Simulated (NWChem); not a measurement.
System: C$_{5}$H$_{4}$O; SMILES C#CC1=COC1

Parts of the log:

```
             Northwest Computational Chemistry Package (NWChem) 7.3.0
             --------------------------------------------------------

                             Geometry "geometry" -> ""
                             -------------------------

 Output coordinates in angstroms (scale by  1.889725989 to convert to a.u.)

  No.       Tag          Charge          X              Y              Z
 ---- ---------------- ---------- -------------- -------------- --------------
    1 C                    6.0000    -0.00218200    -2.73625600     0.00000000
    2 C                    6.0000     0.04140800    -1.52102000     0.00000000
    3 C                    6.0000     0.05554800    -0.11829600     0.00000000
    4 C                    6.0000     0.95616500     0.89226100     0.00000000
    5 O                    8.0000     0.09556700     1.94544600     0.00000000
    6 C                    6.0000    -0.98805700     0.97727400     0.00000000
    7 H                    1.0000    -0.03259300    -3.80993200     0.00000000
    8 H                    1.0000     2.03878100     1.03659900     0.00000000
    9 H                    1.0000    -1.60150000     1.07937500    -0.90755900
   10 H                    1.0000    -1.60150000     1.07937500     0.90755900

 Effective nuclear repulsion energy (a.u.)     194.2461248744

                                 NWChem DFT Module
                                 -----------------

 Summary of "ao basis" -> "ao basis" (spherical)
 ------------------------------------------------------------------------------
       Tag                 Description            Shells   Functions and Types
 ---------------- ------------------------------  ------  ---------------------
 C                          def2-svp                 6       14   3s2p1d
 O                          def2-svp                 6       14   3s2p1d
 H                          def2-svp                 3        5   2s1p

 in cosmo_initialize ...
 calling solv_data for solv:toluene

 solvent parameters
 solvname_short: toluene
 solvname_long:  toluene
 dielec:        2.3741
 dielecinf:     2.2383
 nonaqueous SMD model solvent descriptors
 dielec:        2.3741
 sola:          0.0000
 solb:          0.1400
 solc:          0.8570
 solg:         40.2000
 solh:          0.0000
 soln:          1.4961

          ---------------
          -cosmo- solvent
          ---------------
 Cosmo: York-Karplus, doi: 10.1021/jp992097l
 dielectric constant -eps-     =   2.37
 screen = (eps-1)/(eps    )    =   0.57879
 surface charge correction     = lagrangian

   van der Waals surface
 --------------------------

[...]

                                COSMO-SMD solvation results
                                ---------------------------

             internal energy in gas <Psi(g)|H|Psi(g)> =      -267.510542032782
         internal energy in solvent <Psi(s)|H|Psi(s)> =      -267.510134928052
                               delta internal energy  =         0.000407104730 (    0.26 kcal/mol)
   total free energy in solvent <Psi(s)|H+V/2|Psi(s)> =      -267.515935869723
 polarization energy contribution <Psi(s)|V/2|Psi(s)> =        -0.005800941670 (   -3.64 kcal/mol)
    total free energy in solvent including G(SMD-CDS) =      -267.518125796248
                       G(SMD-CDS) energy contribution =        -0.002189926525 (   -1.37 kcal/mol)
     1 M fixed-concentration free energy of solvation =        -0.007583763466 (   -4.76 kcal/mol)

                       DFT Final Molecular Orbital Analysis
                       ------------------------------------

 Vector   19  Occ=2.000000D+00  E=-3.396349D-01
              MO Center=  4.2D-02, -1.0D+00, -1.7D-09, r^2= 3.2D+00
   Bfn.  Coefficient  Atom+Function         Bfn.  Coefficient  Atom+Function
  ----- ------------  ---------------      ----- ------------  ---------------
    20      0.384057   2 C  pz                6      0.296910   1 C  pz
    62     -0.269498   5 O  pz               34      0.242921   3 C  pz
    23      0.200764   2 C  pz               65     -0.200464   5 O  pz
    37      0.169699   3 C  pz                9      0.163496   1 C  pz
    79     -0.029520   6 C  pz

 Vector   20  Occ=2.000000D+00  E=-2.954425D-01
              MO Center= -1.5D-02, -1.8D+00,  6.2D-11, r^2= 2.4D+00
   Bfn.  Coefficient  Atom+Function         Bfn.  Coefficient  Atom+Function
  ----- ------------  ---------------      ----- ------------  ---------------
     4      0.406507   1 C  px               18      0.387606   2 C  px
     7      0.248442   1 C  px               21      0.238031   2 C  px
    75     -0.134242   6 C  py               32     -0.128925   3 C  px
    74      0.117835   6 C  px               73      0.101663   6 C  s
    44     -0.090939   4 C  s                46      0.091379   4 C  px

 Vector   21  Occ=2.000000D+00  E=-2.340185D-01
              MO Center=  2.2D-01, -3.3D-01, -9.6D-10, r^2= 4.0D+00
   Bfn.  Coefficient  Atom+Function         Bfn.  Coefficient  Atom+Function
  ----- ------------  ---------------      ----- ------------  ---------------
    34     -0.340174   3 C  pz                6      0.313419   1 C  pz
    62      0.313878   5 O  pz               37     -0.293643   3 C  pz
    48     -0.278841   4 C  pz               65      0.264177   5 O  pz
     9      0.226138   1 C  pz               51     -0.174660   4 C  pz
    20      0.158102   2 C  pz               23      0.116286   2 C  pz

 Vector   22  Occ=0.000000D+00  E=-2.207696D-02
              MO Center=  4.0D-01, -2.7D-01, -1.8D-10, r^2= 4.2D+00
   Bfn.  Coefficient  Atom+Function         Bfn.  Coefficient  Atom+Function
  ----- ------------  ---------------      ----- ------------  ---------------
    51      0.511709   4 C  pz               48      0.434391   4 C  pz
     9      0.384777   1 C  pz               37     -0.309714   3 C  pz
     6      0.288483   1 C  pz               34     -0.261043   3 C  pz
    23     -0.249687   2 C  pz               65     -0.223274   5 O  pz
    62     -0.219510   5 O  pz               20     -0.197731   2 C  pz

 Vector   23  Occ=0.000000D+00  E= 2.904073D-02
              MO Center= -1.0D-02, -1.7D+00,  8.8D-10, r^2= 3.4D+00
   Bfn.  Coefficient  Atom+Function         Bfn.  Coefficient  Atom+Function
  ----- ------------  ---------------      ----- ------------  ---------------
    73     -0.659193   6 C  s                 7      0.637496   1 C  px
    21     -0.559910   2 C  px               45      0.412396   4 C  s
     4      0.397991   1 C  px               18     -0.381416   2 C  px
    35     -0.229975   3 C  px               91     -0.225330   8 H  s
    78      0.215547   6 C  py               96      0.195223   9 H  s

 Vector   24  Occ=0.000000D+00  E= 8.989628D-02
              MO Center= -5.3D-01,  1.1D+00,  9.6D-09, r^2= 3.8D+00
   Bfn.  Coefficient  Atom+Function         Bfn.  Coefficient  Atom+Function
  ----- ------------  ---------------      ----- ------------  ---------------
    31      1.290083   3 C  s                73     -1.044860   6 C  s
    59     -0.902041   5 O  s                78      0.732859   6 C  py
    96      0.676953   9 H  s               101      0.676953  10 H  s
    77      0.565765   6 C  px               50      0.528024   4 C  py
    22     -0.519390   2 C  py               91      0.474665   8 H  s

     Multipole analysis of the density
     ---------------------------------

     L   x y z        total         alpha         beta         nuclear
     -   - - -        -----         -----         ----         -------
     0   0 0 0     -0.000000    -21.000000    -21.000000     42.000000

     1   1 0 0     -0.154903     -0.025499     -0.025499     -0.103905
     1   0 1 0     -0.065924      0.049465      0.049465     -0.164854
     1   0 0 1      0.000000      0.000000      0.000000      0.000000

     2   2 0 0    -22.050603    -48.043379    -48.043379     74.036155
     2   1 1 0     -0.042060      1.386896      1.386896     -2.815853
     2   1 0 1      0.000000      0.000000      0.000000      0.000000
     2   0 2 0    -24.629898   -222.281072   -222.281072    419.932245
     2   0 1 1      0.000000      0.000000      0.000000      0.000000
     2   0 0 2    -26.477969    -16.180339    -16.180339      5.882710
```

Level: PBE0/def2-SVP, SMD on the gas-phase geometry. The geometry was optimised at PBE0/def2-SVP. Solvent: toluene.

### Question
Which NWChem input produces such a log?

### Answer
One answer among several that fit: the input that was run:
```
start job
memory heap 200 mb stack 900 mb global 1100 mb
geometry units angstroms noautosym nocenter noautoz
  C     -0.002182    -2.736256     0.000000
  C      0.041408    -1.521020     0.000000
  C      0.055548    -0.118296     0.000000
  C      0.956165     0.892261     0.000000
  O      0.095567     1.945446     0.000000
  C     -0.988057     0.977274     0.000000
  H     -0.032593    -3.809932     0.000000
  H      2.038781     1.036599     0.000000
  H     -1.601500     1.079375    -0.907559
  H     -1.601500     1.079375     0.907559
end
basis spherical
  * library def2-svp
end
dft
  xc pbe0
  iterations 150
end
cosmo
  do_cosmo_smd true
  solvent toluene
end
task dft energy
```
